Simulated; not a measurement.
A set of 12 reactions (group exchange), with CCSD(T)/CBS values in kJ/mol:

```
                                                                         reaction      ΔE
           `[AlH2][CH]1O[SiH2]1` + `C=C(F)SC` → `C=[C]([AlH2])SC` + `FC1O[SiH2]1`   -12.4
                          `COB(C)O` + `OC(O)O[SiH3]` → `COB(O)O[SiH3]` + `CC(O)O`  -116.3
                              `COB(C)O` + `COC(C)(O)F` → `COB(O)OC` + `CC(C)(O)F`  -115.7
                         `CN(C)CCCN` + `Cl[SiH2]Cl` → `NC[SiH](Cl)Cl` + `CCN(C)C`   -31.6
                    `C[SiH2]CCCl` + `B[SiH](B)CF` → `B[SiH](B)[SiH2]C` + `FCCCCl`   -26.3
            `[CH3][Sb]([CH3])[SH]` + `NC=C=S` → `[CH3][Sb]([NH2])[SH]` + `CC=C=S`   -52.5
                `O=C[SiH2][CH2][InH2]` + `CCF` → `CC(F)[SiH2][CH2][InH2]` + `C=O`   -28.9
`[OH][Ga]([F])[CH2][SiH3]` + `C/N=C/NC` → `C/N=C/N[SiH3]` + `C[CH2][Ga]([OH])[F]`   -63.0
              `[NH]=[V]([F])([Cl])[Cl]` + CH₄ → `[CH3][V](=[NH])([Cl])[Cl]` + H–F   128.3
        `[AlH2][CH2][SiH2][SeH]` + `C=C(S)S` → `C=[C]([AlH2])S` + `SC[SiH2][SeH]`    50.3
             `N[SiH2][AlH][SeH]` + `CO[SiH3]` → `CO[SiH2][SeH]` + `N[SiH2][AlH2]`    66.3
       `[SiH3][O][Zn][O][SiH3]` + `C=CCC` → `CC/C=C/[SiH3]` + `[OH][Zn][O][SiH3]`   103.7
```

Isolated molecules relaxed with PBE0-D4/def2-TZVP; ΔE leaves out vibrations. CCSD(T)/CBS adds triple-zeta CCSD(T) − MP2 to the extrapolated MP2 energy (def2 sets, frozen cores). This one scheme is used for every species. Double bonds are as drawn, so ΔE can hold a change between cis and trans. DFT in def2-TZVPP. B3LYP here is the variant with VWN-RPA as its local correlation; programs differ in this. def2 core potentials past Kr. For Ga, In, Sb, Se, V outer-core shells are correlated without core-valence functions, which leaves a few kJ/mol of doubt a bond. Scalar relativity is left out up to krypton. Each species was taken in one conformer, which may not be the lowest. Close contacts that the SMILES don't draw, and that count in the energies: In···F 2.49 Å in `CC(F)[SiH2][CH2][InH2]`; Se···Al 2.70 Å in `[AlH2][CH2][SiH2][SeH]`.

Task: Give the mean, mean absolute and largest difference (level minus CCSD(T)/CBS, kJ/mol) for: PBE-D4, r2SCAN-D4, B3LYP-D4, ωB97M-V, B2PLYP, PBE, r2SCAN, MP2/def2-TZVPP, SCS-MP2/def2-TZVPP, CCSD/def2-TZVPP, CCSD(T)/def2-TZVPP, HF/def2-QZVPP, HF/CBS(def2), MP2/CBS(def2). (An estimate is asked.)

Result: the program gave:
```tsv
level	mean	mean absolute	largest
PBE-D4	4.6	11.2	30.9
r2SCAN-D4	4.8	7.8	34.4
B3LYP-D4	2.8	4.6	25.7
ωB97M-V	2.8	3.9	14.6
B2PLYP	3.9	5.4	30.3
PBE	5.8	11.8	34.8
r2SCAN	5.1	8.1	35.6
MP2/def2-TZVPP	1.5	2.0	9.5
SCS-MP2/def2-TZVPP	2.1	3.3	10.6
CCSD/def2-TZVPP	1.5	2.3	5.9
CCSD(T)/def2-TZVPP	1.9	2.3	6.0
HF/def2-QZVPP	2.5	11.4	-29.6
HF/CBS(def2)	2.4	11.5	-29.7
MP2/CBS(def2)	-0.4	2.2	5.5
```

The largest T1 diagnostic in the set is 0.031, for `[NH]=[V]([F])([Cl])[Cl]` (customary mark 0.02).

CCSD(T)/CBS is a level of theory with its own doubt, and the functionals carry their triple-zeta basis error, so these figures describe this set and don't rank the functionals.

Wall-clock times of runs on species here (2 to 21 atoms): PBE-D4/def2-TZVPP single point (47 runs), 0.2 to 12 s each on 2 to 4 threads, plus one NVIDIA H100 GPU for 6 of the runs; B3LYP-D4/def2-TZVPP single point (47 runs), 0.25 to 15 s each on 2 to 4 threads, plus one NVIDIA H100 GPU for 6 of the runs; CCSD(T)/def2-QZVPP single point (3 runs), 0.75 to 7 s each on 2 threads; wB97M-V/def2-TZVPP single point (47 runs), 0.55 to 28 s each on 2 to 4 threads, plus one NVIDIA H100 GPU for 6 of the runs; PBE0-D4/def2-TZVP relaxation (47 runs), 0.76 s to 3 min each on 2 to 4 threads, plus one NVIDIA H100 GPU for 7 of the runs; PBE0-D4/def2-TZVP vibrational analysis (31 runs), 1.2 s to 3.6 min each on 2 to 4 threads, plus one NVIDIA H100 GPU for 3 of the runs. They ran on various AMD EPYC, Arm Neoverse and Intel Xeon processors (where recorded). Some hosts and some GPUs were shared, and the program was a development build.
